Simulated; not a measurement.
Lv I, 116 electrons, occupied as [Rn] 5f14 6d10 7s2 7p4 (a chosen configuration; the ground configuration is not known). Calculated with a radial shooting solver on a logarithmic mesh with Libxc functionals: Dirac Kohn-Sham, PBE, spin-unpolarised, spherical densities, finite nucleus; open shells are shared between the two j in proportion to 2j + 1; Fermi nuclear charge, rms radius 6.12 fm (estimated from 0.836 A^(1/3) + 0.57 fm). Some entries of the table are withheld. Estimate them.

| orbital | occ. | eigenvalue (hartree) | <r> (bohr) |
|---|---|---|---|
| 1s1/2 | 2 | -7753.391 | 0.009155 |
| 2s1/2 | 2 | -1604.094 | 0.03748 |
| 2p1/2 | 2 | -1570.021 | 0.02864 |
| 2p3/2 | 4 | -1080.577 | 0.04281 |
| 3s1/2 | 2 | -433.6633 | 0.1000 |
| 3p1/2 | 2 | -415.5540 | 0.09192 |
| 3p3/2 | 4 | -296.4654 | 0.1172 |
| 3d3/2 | 4 | -266.7197 | 0.09964 |
| 3d5/2 | 6 | -247.3722 | 0.1063 |
| 4s1/2 | 2 | -126.3418 | 0.2148 |
| 4p1/2 | 2 | -117.1336 | 0.2096 |
| 4p3/2 | 4 | -82.79760 | 0.2552 |
| 4d3/2 | 4 | -68.20529 | (1) |
| 4d5/2 | 6 | -62.89531 | (2) |
| 4f5/2 | 6 | -43.80256 | 0.2368 |
| 4f7/2 | 8 | -42.22197 | 0.2423 |
| 5s1/2 | 2 | (3) | 0.4225 |
| 5p1/2 | 2 | (4) | 0.4271 |
| 5p3/2 | 4 | (5) | 0.5146 |
| 5d3/2 | 4 | -13.56632 | 0.5396 |
| 5d5/2 | 6 | -12.17781 | 0.5646 |
| 6s1/2 | 2 | -6.91971 | 0.8447 |
| 6p1/2 | 2 | -5.29701 | (6) |
| 5f5/2 | 6 | (7) | 0.6346 |
| 5f7/2 | 8 | (8) | 0.6494 |
| 6p3/2 | 4 | -2.99417 | (9) |
| 6d3/2 | 4 | -1.06913 | 1.360 |
| 6d5/2 | 6 | -0.86449 | 1.454 |
| 7s1/2 | 2 | (10) | 1.971 |
| 7p1/2 | 1.33333 | -0.38495 | 2.342 |
| 7p3/2 | 2.66667 | -0.14889 | 3.361 |

Answer. 
(1) 4d3/2 <r> (bohr): 0.2462
(2) 4d5/2 <r> (bohr): 0.2579
(3) 5s1/2 eigenvalue (hartree): -34.15167
(4) 5p1/2 eigenvalue (hartree): -29.90558
(5) 5p3/2 eigenvalue (hartree): -19.82036
(6) 6p1/2 <r> (bohr): 0.8906
(7) 5f5/2 eigenvalue (hartree): -4.71190
(8) 5f7/2 eigenvalue (hartree): -4.39855
(9) 6p3/2 <r> (bohr): 1.108
(10) 7s1/2 eigenvalue (hartree): -0.77080

Timing: the run behind this took 0.31 s (wall time) on one thread (processor not recorded).
